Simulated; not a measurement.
## Nudged elastic band run: C$_{2}$H$_{7}$As

Input file:

```yaml
crystal:
  periodic: [false, false, false]
  atoms:
    - { symbol: C, position_ang: [-1.022803, 0.765114, -0.796341] }
    - { symbol: As, position_ang: [0.483781, -0.530886, -0.94381] }
    - { symbol: C, position_ang: [0.71615, -0.891821, 1.002012] }
    - { symbol: H, position_ang: [-1.932473, 0.221399, -0.53983] }
    - { symbol: H, position_ang: [-1.177657, 1.248949, -1.760392] }
    - { symbol: H, position_ang: [-0.838541, 1.526933, -0.040173] }
    - { symbol: H, position_ang: [1.578919, 0.541042, -1.013755] }
    - { symbol: H, position_ang: [-0.104339, -1.522546, 1.345087] }
    - { symbol: H, position_ang: [1.648666, -1.433136, 1.158912] }
    - { symbol: H, position_ang: [0.731498, 0.023852, 1.59119] }
basis:
  gaussian: { orbitals: def2-mTZVP }
hamiltonian:
  xc: b3lyp
neb:
  order_check: false
  images: 7
  f_tol: 0.05
  max_iterations: 60
  final_atoms:
    - { symbol: C, position_ang: [-1.05336531, 0.76065657, -0.63753557] }
    - { symbol: As, position_ang: [0.46214323, -0.40955071, -0.27552919] }
    - { symbol: C, position_ang: [0.728408, -0.60783621, 1.51855027] }
    - { symbol: H, position_ang: [-1.92998501, 0.37100676, -0.12646981] }
    - { symbol: H, position_ang: [-1.23291555, 0.82783178, -1.7092336] }
    - { symbol: H, position_ang: [-0.82632609, 1.75247317, -0.24829806] }
    - { symbol: H, position_ang: [1.41967304, 0.09424531, -1.4078556] }
    - { symbol: H, position_ang: [0.11452892, -1.74800794, -0.87638596] }
    - { symbol: H, position_ang: [1.4152834, -1.41792854, 1.75177058] }
    - { symbol: H, position_ang: [0.98575638, 0.32600981, 2.01388694] }
  initial_path:
    images:
      - { positions_ang: [[-1.022803, 0.765114, -0.796341], [0.483781, -0.530886, -0.94381], [0.71615, -0.891821, 1.002012], [-1.932473, 0.221399, -0.53983], [-1.177657, 1.248949, -1.760392], [-0.838541, 1.526933, -0.040173], [1.578919, 0.541042, -1.013755], [-0.104339, -1.522546, 1.345087], [1.648666, -1.433136, 1.158912], [0.731498, 0.023852, 1.59119]] }
      - { positions_ang: [[-1.00742561, 0.74366719, -0.76294994], [0.46294702, -0.56081034, -0.90155447], [0.70086411, -0.83273508, 1.04262724], [-1.90836042, 0.24098459, -0.45687659], [-1.19907636, 1.19855505, -1.7509046], [-0.79228072, 1.54835899, -0.05422052], [1.57300651, 0.50945469, -1.01272327], [-0.14187222, -1.62745159, 1.08238115], [1.6351365, -1.38487533, 1.23173288], [0.76026221, 0.11375183, 1.58538811]] }
      - { positions_ang: [[-0.99204822, 0.72222038, -0.72955888], [0.44211303, -0.59073468, -0.85929894], [0.68557822, -0.77364916, 1.08324248], [-1.88424785, 0.26057017, -0.37392318], [-1.22049572, 1.14816111, -1.7414172], [-0.74602044, 1.56978499, -0.06826805], [1.56709402, 0.47786737, -1.01169153], [-0.17940545, -1.73235717, 0.8196753], [1.621607, -1.33661467, 1.30455376], [0.78902641, 0.20365167, 1.57958623]] }
      - { positions_ang: [[-0.97667083, 0.70077356, -0.69616783], [0.42127905, -0.62065901, -0.8170434], [0.67029232, -0.71456325, 1.12385773], [-1.86013527, 0.28015576, -0.29096976], [-1.24191507, 1.09776716, -1.73192979], [-0.69976017, 1.59121098, -0.08231557], [1.56118153, 0.44628006, -1.0106598], [-0.21693867, -1.83726276, 0.55696945], [1.6080775, -1.288354, 1.37737463], [0.81779062, 0.2935515, 1.57378434]] }
      - { positions_ang: [[-0.96129345, 0.67932675, -0.66277677], [0.40044506, -0.65058335, -0.77478787], [0.65500643, -0.65547733, 1.16447297], [-1.8360227, 0.29974134, -0.20801635], [-1.26333443, 1.04737321, -1.72244239], [-0.65349989, 1.61263697, -0.09636309], [1.55526904, 0.41469274, -1.00962806], [-0.2544719, -1.94216835, 0.2942636], [1.59454801, -1.24009333, 1.45019551], [0.84655482, 0.38345133, 1.56798246]] }
      - { positions_ang: [[-0.98431141, 0.69965921, -0.65646647], [0.4158696, -0.59032519, -0.6499732], [0.67335682, -0.64356705, 1.25299229], [-1.85951327, 0.3175577, -0.18762972], [-1.25572971, 0.99248785, -1.71914019], [-0.69670644, 1.64759602, -0.13434684], [1.52137004, 0.33458088, -1.10918495], [-0.16222169, -1.89362825, 0.00160121], [1.54973185, -1.28455213, 1.52558928], [0.88135521, 0.36909095, 1.67945858]] }
      - { positions_ang: [[-1.00732938, 0.71999166, -0.65015617], [0.43129414, -0.53006703, -0.52515853], [0.69170722, -0.63165677, 1.34151162], [-1.88300385, 0.33537405, -0.16724308], [-1.24812499, 0.9376025, -1.715838], [-0.73991299, 1.68255507, -0.17233058], [1.48747104, 0.25446903, -1.20874183], [-0.06997149, -1.84508815, -0.29106118], [1.5049157, -1.32901094, 1.60098305], [0.9161556, 0.35473057, 1.7909347]] }
      - { positions_ang: [[-1.03034734, 0.74032412, -0.64384587], [0.44671869, -0.46980887, -0.40034386], [0.71005761, -0.61974649, 1.43003094], [-1.90649443, 0.35319041, -0.14685645], [-1.24052027, 0.88271714, -1.7125358], [-0.78311954, 1.71751412, -0.21031432], [1.45357204, 0.17435717, -1.30829871], [0.02227871, -1.79654805, -0.58372357], [1.46009955, -1.37346974, 1.67637681], [0.95095599, 0.34037019, 1.90241082]] }
      - { positions_ang: [[-1.05336531, 0.76065657, -0.63753557], [0.46214323, -0.40955071, -0.27552919], [0.728408, -0.60783621, 1.51855027], [-1.92998501, 0.37100676, -0.12646981], [-1.23291555, 0.82783178, -1.7092336], [-0.82632609, 1.75247317, -0.24829806], [1.41967304, 0.09424531, -1.4078556], [0.11452892, -1.74800794, -0.87638596], [1.4152834, -1.41792854, 1.75177058], [0.98575638, 0.32600981, 2.01388694]] }
```

Run as:

```bash
$ dft run input.yaml --threads 2 --pin off --max-ram 3072MiB --backend cpu --events-out ev --progress --plain --runs-dir out
```

Output, in part (warnings, iteration lines, the closing report on the highest movable image, with atoms numbered from 0):

```
NEB end point (image 0): max|allowed force component| = 1.148e-2 eV/Å (the criterion of neb.relax_end_points is 1.000e-2)
NEB end point (image 8): max|allowed force component| = 8.322e-3 eV/Å (the criterion of neb.relax_end_points is 1.000e-2)
NEB iter   1: max|band force component| = 3.170e0 eV/Å  barrier→ = 5.1169 eV  barrier← = 2.3620 eV  Δτ_max = 0.2000 Å  (237 SCF iters)
NEB iter   2: max|band force component| = 1.610e0 eV/Å  barrier→ = 4.4846 eV  barrier← = 1.7298 eV  Δτ_max = 0.2000 Å  (201 SCF iters)
NEB iter   3: max|band force component| = 3.210e0 eV/Å  barrier→ = 4.0962 eV  barrier← = 1.3413 eV  Δτ_max = 0.1003 Å  (194 SCF iters)
NEB iter   4: max|band force component| = 2.640e0 eV/Å  barrier→ = 4.0514 eV  barrier← = 1.2965 eV  Δτ_max = 0.1641 Å  (198 SCF iters)
NEB iter   5: max|band force component| = 1.499e0 eV/Å  barrier→ = 3.9787 eV  barrier← = 1.2238 eV  Δτ_max = 0.1652 Å  (191 SCF iters)
NEB iter   6: max|band force component| = 5.891e-1 eV/Å  barrier→ = 4.2140 eV  barrier← = 1.4591 eV  Δτ_max = 0.0695 Å  (191 SCF iters)
NEB iter   7: max|band force component| = 4.488e-1 eV/Å  barrier→ = 4.2020 eV  barrier← = 1.4472 eV  CI = image 5  Δτ_max = 0.0685 Å  (185 SCF iters)
NEB iter   8: max|band force component| = 2.182e-1 eV/Å  barrier→ = 4.1888 eV  barrier← = 1.4340 eV  CI = image 5  Δτ_max = 0.0576 Å  (183 SCF iters)
NEB iter   9: max|band force component| = 9.501e-2 eV/Å  barrier→ = 4.1826 eV  barrier← = 1.4277 eV  CI = image 5  Δτ_max = 0.0125 Å  (188 SCF iters)
NEB iter  10: max|band force component| = 4.648e-2 eV/Å  barrier→ = 4.1809 eV  barrier← = 1.4260 eV  CI = image 5  Δτ_max = 0.0203 Å  (161 SCF iters)
NEB iter  11: max|band force component| = 2.163e-1 eV/Å  barrier→ = 4.1802 eV  barrier← = 1.4254 eV  CI = image 5  Δτ_max = 0.0225 Å  (24 SCF iters)
NEB iter  12: max|band force component| = 3.063e-2 eV/Å  barrier→ = 4.1802 eV  barrier← = 1.4254 eV  CI = image 5  Δτ_max = 0.0000 Å  (349 SCF iters)
Total energy: -63027.23128318 eV, -2316.2080282652 hartree
Atom 0 at    -1.029712     0.732686    -0.733157 Å, force    -0.000227    -0.000605     0.003381 eV/Å
Atom 1 at     0.543680    -0.418844    -0.523520 Å, force     0.000280     0.002607     0.004433 eV/Å
Atom 2 at     0.877439    -0.627204     1.293454 Å, force     0.004741    -0.005535    -0.005788 eV/Å
Atom 3 at    -1.871412     0.295336    -0.200046 Å, force    -0.002260     0.000375    -0.000243 eV/Å
Atom 4 at    -1.269490     0.829852    -1.791983 Å, force    -0.000335    -0.000747    -0.000604 eV/Å
Atom 5 at    -0.821973     1.723080    -0.330867 Å, force    -0.000260    -0.000450    -0.000299 eV/Å
Atom 6 at     1.506904     0.502824    -1.414348 Å, force     0.002274    -0.000188    -0.000655 eV/Å
Atom 7 at    -0.201359    -1.684917     0.145758 Å, force     0.000339     0.001753    -0.000966 eV/Å
Atom 8 at     1.344545    -1.571341     1.534764 Å, force    -0.002525    -0.001158     0.002598 eV/Å
Atom 9 at     1.004579     0.167428     2.022845 Å, force    -0.002029     0.003947    -0.001855 eV/Å
Dipole moment:    -0.125604     0.101844    -0.147937 e Å
```

It converged. The band force fell under the threshold earlier too, but the program's further tests of the path sent the band on. Neighbouring images differ by up to 2.1 eV, so the band resolves the path poorly. A vibrational analysis at the climbing image gives one clearly imaginary mode, 1074i cm⁻¹: a first-order saddle point. The orbitals stay closed-shell, which can raise the energy where a bond breaks towards radicals; this wasn't checked here.

Final band (atoms are numbered from 1 in the order of the input):

```tsv
image	path coordinate (Å)	energy (eV)	C3–H8 (Å)	As2–H8 (Å)
0	0.00	0.00	1.09	2.56
1	0.43	0.01	1.09	2.54
2	0.87	0.21	1.09	2.34
3	1.30	1.14	1.16	2.02
4	1.73	3.26	1.49	1.78
5	2.17	4.18	1.90	1.61
6	2.63	3.64	2.22	1.52
7	3.10	2.92	2.51	1.50
8	3.56	2.75	2.72	1.51
```

Time of the run: 4.3 min on 2 threads of Intel(R) Xeon(R) Platinum 8259CL CPU @ 2.50GHz (Skylake/Cascade Lake), on a shared host, peak memory 0.22 GiB.
